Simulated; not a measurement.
Results of a calculation; reference values are marked as such.
All-electron atom: neutral moscovium in [Rn] 5f14 6d10 7s2 7p3 (a chosen configuration; the ground configuration is not known). Code: a radial shooting solver on a logarithmic mesh with Libxc functionals. Model: Dirac Kohn-Sham, BP86, spin-unpolarised, spherical densities, finite nucleus; open shells fill j = l - 1/2 first; Fermi nuclear charge, rms radius 6.1 fm (estimated from 0.836 A^(1/3) + 0.57 fm).

Unscreened Slater integrals over Kohn-Sham orbitals (cm^-1). Large and small components are both included.

integral,value
"F0(7p3/2,7p3/2)",52522
"F2(7p3/2,7p3/2)",27523
"F0(7p3/2,7p1/2)",61060
"G2(7p3/2,7p1/2)",25218
"F0(7p3/2,7s1/2)",64023
"G1(7p3/2,7s1/2)",23618
"F0(7p3/2,6d5/2)",66557
"F2(7p3/2,6d5/2)",19344
"G1(7p3/2,6d5/2)",7600.9
"G3(7p3/2,6d5/2)",6095.6
"F0(7p1/2,7p1/2)",77454
"F0(7p1/2,7s1/2)",84635
"G1(7p1/2,7s1/2)",55756
"F0(7p1/2,6d5/2)",92091
"G3(7p1/2,6d5/2)",20660
"F0(7s1/2,7s1/2)",94640
"F0(7s1/2,6d5/2)",106490
"G2(7s1/2,6d5/2)",37838
"F0(6d5/2,6d5/2)",129480
"F2(6d5/2,6d5/2)",69013
"F4(6d5/2,6d5/2)",46461

Run time: the run behind this took 0.38 s of wall time on one thread (processor not recorded).
